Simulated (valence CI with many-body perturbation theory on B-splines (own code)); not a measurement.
# Level structure of Ra XVII

Computed by relativistic CI+MBPT: four valence electrons over a frozen Dirac-Fock core [Xe] 4f14, radial functions for each j: 7 s, 7 p, 8 d, 6 f, 4 g, 1 h, with the one-electron correlation potential Σ1 (screened to all orders), the two-electron term Σ2, the three-electron term Σ3, Breit, model QED; selected single and double excitations, second order for the rest, scaled by the run's own slope (own B-spline code, finite nucleus).

No measured spectrum was set against this ion. As an estimate, terms of the open shell hold to 2 to 4 % of their energy, and close levels can change places. Excitations out of the core, of the other parity, are not computed and may begin above about 65.9 eV (a cautious bound); beyond it only levels of the ground parity were kept, without lifetimes.

Levels 46 to 72 of 72, with energies above the lowest level, (5d3/2^4) J=0. "Leading %" is the weight of the configuration and term that name the level; weights of strongly mixed levels are sums over their largest components and can fall short. In the jj column 3d3/2^4 stands for four electrons in 3d with j = 3/2.

| No. | Configuration | Term | J | E (cm⁻¹) | Leading % | Second component | Leading jj |
| --- | --- | --- | --- | --- | --- | --- | --- |
| 46 | 5d³6s | ³P | 0 | 749640 | 99 |  | 5d3/2^2 5d5/2 6s (99 %) |
| 47 | 5d³6s | ⁵P | 3 | 768050 | 61 | 25 % 5d³6s ³D | 5d3/2^2 5d5/2 6s (76 %) |
| 48 | 5d³6s | ³P | 2 | 778880 | 37 | 25 % 5d³6s ³F | 5d3/2^2 5d5/2 6s (88 %) |
| 49 | 5d³6s | ⁵F | 4 | 783670 | 47 | 24 % 5d³6s ³G | 5d3/2 5d5/2^2 6s (89 %) |
| 50 | 5d³6s | ⁵F | 5 | 788250 | 52 | 35 % 5d³6s ³H | 5d3/2 5d5/2^2 6s (90 %) |
| 51 | 5d³6s | ³F | 3 | 789150 | 44 | 35 % 5d³6s ³G | 5d3/2 5d5/2^2 6s (95 %) |
| 52 | 5d³6s | ³F | 4 | 797540 | 50 | 38 % 5d³6s ³H | 5d3/2 5d5/2^2 6s (98 %) |
| 53 | 5d³6s | ³D | 2 | 797700 | 34 | 33 % 5d³6s ⁵P | 5d3/2 5d5/2^2 6s (97 %) |
| 54 | 5d³6s | ³P | 1 | 798570 | 39 | 29 % 5d³6s ⁵P | 5d3/2 5d5/2^2 6s (96 %) |
| 55 | 5d³6s | ³H | 6 | 804420 | 99 |  | 5d3/2 5d5/2^2 6s (99 %) |
| 56 | 5d³6s | ³P | 1 | 805120 | 54 | 23 % 5d³6s ³D | 5d3/2 5d5/2^2 6s (97 %) |
| 57 | 5d³6s | ³D | 3 | 805710 | 47 | 26 % 5d³6s ³F | 5d3/2 5d5/2^2 6s (79 %) |
| 58 | 5d³6s | ³P | 0 | 807800 | 99 |  | 5d3/2 5d5/2^2 6s (99 %) |
| 59 | 5d³6s | ¹H | 5 | 811170 | 63 | 34 % 5d³6s ³H | 5d3/2 5d5/2^2 6s (98 %) |
| 60 | 5d³6s | ³P | 2 | 812330 | 27 | 23 % 5d³6s ¹D | 5d3/2 5d5/2^2 6s (88 %) |
| 61 | 5d³6s | ³D | 3 | 815030 | 45 | 42 % 5d³6s ³F | 5d3/2 5d5/2^2 6s (94 %) |
| 62 | 5d³6s | ³F | 4 | 818490 | 82 | 9 % 5d³6s ³G | 5d3/2 5d5/2^2 6s (97 %) |
| 63 | 5d³6s | ³F | 2 | 820290 | 36 | 34 % 5d³6s ¹D | 5d3/2 5d5/2^2 6s (96 %) |
| 64 | 5d³6s | ¹F | 3 | 824400 | 68 | 15 % 5d³6s ³F | 5d3/2 5d5/2^2 6s (93 %) |
| 65 | 5d³6s | ³D | 2 | 844810 | 36 | 33 % 5d³6s ³P | 5d3/2 5d5/2^2 6s (72 %) |
| 66 | 5d³6s | ³D | 1 | 845360 | 64 | 21 % 5d³6s ¹P | 5d3/2 5d5/2^2 6s (84 %) |
| 67 | 5d³6s | ³G | 5 | 847890 | 55 | 25 % 5d³6s ⁵F | 5d5/2^3 6s (93 %) |
| 68 | 5d³6s | ¹G | 4 | 856250 | 33 | 32 % 5d³6s ³F | 5d5/2^3 6s (97 %) |
| 69 | 5d³6s | ³D | 2 | 873630 | 41 | 28 % 5d³6s ¹D | 5d5/2^3 6s (73 %) |
| 70 | 5d³6s | ³D | 1 | 874640 | 54 | 23 % 5d³6s ¹P | 5d5/2^3 6s (84 %) |
| 71 | 5d³6s | ³D | 3 | 886510 | 64 | 12 % 5d³6s ¹F | 5d5/2^3 6s (90 %) |
| 72 | 5d³6s | ¹D | 2 | 892290 | 48 | 18 % 5d³6s ³D | 5d5/2^3 6s (90 %) |

Time and hardware: the calculation behind this took 6 min of wall time on one thread of Intel Xeon at 2.3 GHz. The host was shared, so the time is rough.
